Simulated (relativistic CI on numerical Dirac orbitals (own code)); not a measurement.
**Inner-shell lines of Rh XIII**

These numbers are calculated, not measured: Dirac-Coulomb-Breit CI, orbitals from a KLI potential per configuration, a model potential for QED, valence Slater integrals scaled by 0.9 (own radial code, finite nucleus).

CI space (outside the closed core 1s2 2s2 3s2 3p6 3d10): 2p6 4s2 4p3, 2p5 4s2 4p3 4d, 2p5 4s2 4p3 5s, 2p5 4s2 4p3 5d, 2p6 4s 4p4, 2p5 4s 4p4 5s. Levels of other configurations are missing.

The table holds the strongest lines. The upper levels have an inner-shell vacancy. Auger decay, open to those above the ionisation limit, is not computed, and radiative decays to configurations outside the model are missing too. Absolute energies can be off by a few tenths of a per cent, so close lines can change order. LS names give the leading component, which can be well under half, for lower levels too. Brackets number the levels in order of energy.

```
  λ (Å)                        Upper                    Lower   A (s⁻¹)  gA (s⁻¹)
4.05696   2p5 4s2 4p3 4d 4F_5/2 [34]  2p6 4s2 4p3 4S°_3/2 [1]  6.31e+12  3.79e+13
4.05616   2p5 4s2 4p3 4d 2F_5/2 [66]  2p6 4s2 4p3 2D°_3/2 [2]  9.60e+12  5.76e+13
4.05564  2p5 4s2 4p3 4d 4P_5/2 [114]  2p6 4s2 4p3 2P°_3/2 [5]  6.09e+12  3.65e+13
4.05522   2p5 4s2 4p3 4d 2F_7/2 [80]  2p6 4s2 4p3 2D°_5/2 [3]  1.68e+13  1.35e+14
4.05521   2p5 4s2 4p3 4d 2F_5/2 [43]  2p6 4s2 4p3 4S°_3/2 [1]  6.90e+12  4.14e+13
4.05491   2p5 4s2 4p3 4d 2F_5/2 [70]  2p6 4s2 4p3 2D°_3/2 [2]  8.85e+12  5.31e+13
4.05468   2p5 4s2 4p3 4d 4D_7/2 [81]  2p6 4s2 4p3 2D°_5/2 [3]  6.19e+12  4.95e+13
4.05439   2p5 4s2 4p3 4d 2F_5/2 [73]  2p6 4s2 4p3 2D°_3/2 [2]  7.54e+12  4.52e+13
4.05435  2p5 4s2 4p3 4d 2D_5/2 [119]  2p6 4s2 4p3 2P°_3/2 [5]  1.57e+13  9.44e+13
4.05427  2p5 4s2 4p3 4d 2D_3/2 [104]  2p6 4s2 4p3 2P°_1/2 [4]  9.44e+12  3.78e+13
4.05202  2p5 4s2 4p3 4d 2D_3/2 [126]  2p6 4s2 4p3 2P°_3/2 [5]  1.66e+13  6.65e+13
3.92595  2p5 4s2 4p3 5d 2D_5/2 [269]  2p6 4s2 4p3 2D°_5/2 [3]  7.63e+12  4.58e+13
3.92577  2p5 4s2 4p3 5d 2P_3/2 [271]  2p6 4s2 4p3 2D°_5/2 [3]  9.36e+12  3.74e+13
3.87908  2p5 4s2 4p3 4d 6D_5/2 [363]  2p6 4s2 4p3 4S°_3/2 [1]  9.67e+12  5.80e+13
3.87897  2p5 4s2 4p3 4d 2F_5/2 [381]  2p6 4s2 4p3 2D°_5/2 [3]  7.18e+12  4.31e+13
3.87882  2p5 4s2 4p3 4d 4F_5/2 [404]  2p6 4s2 4p3 2P°_3/2 [5]  7.26e+12  4.35e+13
3.87854  2p5 4s2 4p3 4d 4P_3/2 [365]  2p6 4s2 4p3 4S°_3/2 [1]  1.41e+13  5.62e+13
3.87692  2p5 4s2 4p3 4d 2F_5/2 [381]  2p6 4s2 4p3 2D°_3/2 [2]  6.31e+12  3.78e+13
3.87526  2p5 4s2 4p3 4d 2F_7/2 [391]  2p6 4s2 4p3 2D°_5/2 [3]  1.25e+13  9.97e+13
3.86345  2p5 4s2 4p3 4d 2D_5/2 [427]  2p6 4s2 4p3 2P°_3/2 [5]  6.33e+12  3.80e+13
```

Time and hardware: the run behind this needed 1.6 s (wall time) on one thread (processor not recorded).
